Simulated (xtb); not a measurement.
Here is a job for xtb: tert-butylamine in an excited triplet state (`--uhf 2`), at a fixed geometry that isn't relaxed for that state. The molecule's ground state is a closed-shell singlet.
```
$ xtb mol.xyz --gfn 2 --uhf 2 --grad --json

# file mol.xyz
16

C      0.08310000     1.16550000    -0.87060000
C     -0.08400000    -0.01460000     0.10120000
C     -0.45890000    -1.27650000    -0.67830000
C      1.22110000    -0.24270000     0.86620000
N     -1.13600000     0.22250000     1.08670000
H      0.87130000     0.95930000    -1.58990000
H      0.34270000     2.07280000    -0.32720000
H     -0.84220000     1.34360000    -1.41650000
H     -0.59770000    -2.10360000     0.01180000
H      0.32230000    -1.53320000    -1.38830000
H     -1.38770000    -1.12450000    -1.22350000
H      1.09430000    -1.06230000     1.56730000
H      1.49420000     0.64910000     1.42590000
H      2.02880000    -0.48300000     0.18060000
H     -0.92620000     1.05200000     1.63260000
H     -2.02520000     0.37560000     0.62220000
```

Problem. What does this run give for the total energy, partial charges in atom order, dipole moment?

Solution. 
| Property | Result |
|---|---|
| total energy | -16.6640 Eh |
| partial charges in atom order | C1 -0.08, C2 0.05, C3 -0.10, C4 -0.10, N5 -0.27, H6 0.04, H7 0.05, H8 0.05, H9 0.05, H10 0.01, H11 0.03, H12 0.05, H13 0.03, H14 0.01, H15 0.10, H16 0.10 |
| dipole moment | 1.14 D |
